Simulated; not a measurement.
The numbers below are computed, except where a source is named.
Ionisation of Fm2+, [Rn] 5f12, to Fm3+, [Rn] 5f11, under several functionals. Dirac Kohn-Sham, spin-unpolarised, spherical densities, finite nucleus; open shells are shared between the two j in proportion to 2j + 1; a radial shooting solver on a logarithmic mesh with Libxc functionals.

functional                                      E(Fm2+) (hartree)  Exc (hartree)  IE (eV)  -e(HOMO) (eV)  <r> HOMO (bohr)  IE error (eV)
OLYP                                                  -34891.2138      -571.6599   27.079         18.791            1.128         +3.879
PBEsol                                                -34872.3065      -552.3765   26.870         18.647            1.133         +3.670
PBE                                                   -34880.4447      -560.5861   26.842         18.625            1.133         +3.642
PW91                                                  -34883.0610      -563.2269   26.920         18.703            1.134         +3.720
LDA (Slater exchange, Perdew-Wang correlation)        -34863.5581      -543.5515   27.115         18.897            1.134         +3.915
BLYP                                                  -34881.8858      -562.0169   26.660         18.472            1.137         +3.460

NIST Atomic Spectra Database: 23.2 eV (semi-empirical). Closest: BLYP. The Delta-SCF values span 0.46 eV, the total energies 27.66 hartree. The highest occupied level is 5f7/2. Spin polarisation and multiplet splitting are left out, so open shells lie too high by an amount that depends on their filling. Sharing an open shell by 2j + 1 raises it above the true ground level by a part of the spin-orbit splitting, which enters the differences from NIST.

Beside tabulated values, note that spin-unpolarised runs miss the spin-polarisation part of the exchange energy of open shells.

Cost: 12 timed runs behind this took 0.18 to 0.2 s of wall time each (median 0.18 s), on one thread (processor not recorded).
